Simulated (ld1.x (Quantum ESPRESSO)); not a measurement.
**Scattering properties, TM semilocal potential for Np**

- Element: Np
- Generator: ld1.x (Quantum ESPRESSO) 7.5
- Type: norm-conserving Troullier–Martins (semilocal form)
- Functional: LDA (PZ)
- Relativity: scalar-relativistic
- Frozen core: [Rn]
- Valence charge: 7
- Reference configuration: 5f4 6d1 7s1 7p0 (charge +1)
- Partial waves: 7s (bound): rc 2.75 bohr; 7p (bound, empty): rc 3.20 bohr; 6d (bound): rc 3.60 bohr; 5f (bound): rc 1.45 bohr
- Local potential: the f channel
- Core correction: Bessel-smoothed model core, default radius (core density twice the valence density)

The phase is arctan(r·u′/u) with u = r·R(r), unwrapped; energies in Ry, scanned from -3 to 5 Ry. A pole is an energy at which the radial function vanishes at the test radius. The pseudo phase is shifted by a multiple of π to meet the all-electron one at the reference energy, and phase errors are pseudo minus all-electron; the curves can meet again beyond the range given. Levels narrower than the energy grid can be missing from the lists of poles.

Q: For each channel, where are the poles, and over which energies does the pseudopotential scatter like the atom?

A:

| channel | radius (bohr) | reference energy (Ry) | poles, all-electron | poles, pseudo | unbroken range about the reference energy with phases within 0.05 rad | phase error 1 Ry above the reference energy (rad) |
| --- | --- | --- | --- | --- | --- | --- |
| s | 3.90 | -0.72 | 0.11, 4.39 | 0.03, 1.50 | below 0.3 | -0.044 |
| p | 3.90 | -0.41 | -2.20, 1.16 | 0.11, 2.07 | -2.0 to -0.3 | -2.821 |
| d | 3.90 | -0.60 | -0.29, 2.86 | -0.29, 2.71 | below 0.8 | -0.006 |
| f | 3.90 | -0.78 | -0.76, 1.69 | -0.76, 1.70 | below 3.1 | +0.002 |

Phases in the d channel:

| E (Ry) | all-electron | pseudo |
| --- | --- | --- |
| -3.00 | 1.406 | 1.406 |
| -2.76 | 1.397 | 1.397 |
| -2.52 | 1.386 | 1.386 |
| -2.28 | 1.373 | 1.373 |
| -2.04 | 1.356 | 1.356 |
| -1.80 | 1.333 | 1.333 |
| -1.56 | 1.301 | 1.301 |
| -1.32 | 1.249 | 1.249 |
| -1.08 | 1.142 | 1.142 |
| -0.84 | 0.769 | 0.769 |
| -0.60 | -1.007 | -1.007 |
| -0.36 | -1.520 | -1.520 |
| -0.12 | -1.663 | -1.664 |
| 0.12 | -1.755 | -1.757 |
| 0.36 | -1.852 | -1.857 |
| 0.60 | -2.003 | -2.017 |
| 0.84 | -2.338 | -2.394 |
| 1.08 | -3.260 | -3.411 |
| 1.32 | -4.096 | -4.169 |
| 1.56 | -4.389 | -4.425 |
| 1.80 | -4.517 | -4.541 |
| 2.04 | -4.589 | -4.608 |
| 2.28 | -4.637 | -4.654 |
| 2.52 | -4.673 | -4.689 |
| 2.76 | -4.701 | -4.719 |
| 3.00 | -4.727 | -4.746 |
| 3.24 | -4.750 | -4.774 |
| 3.48 | -4.775 | -4.804 |
| 3.72 | -4.801 | -4.842 |
| 3.96 | -4.833 | -4.895 |
| 4.20 | -4.875 | -4.983 |
| 4.44 | -4.938 | -5.176 |
| 4.68 | -5.050 | -5.834 |
| 4.92 | -5.321 | -7.095 |

Time and hardware: the calculation behind this needed 2.1 s of wall time on one thread (processor not recorded).
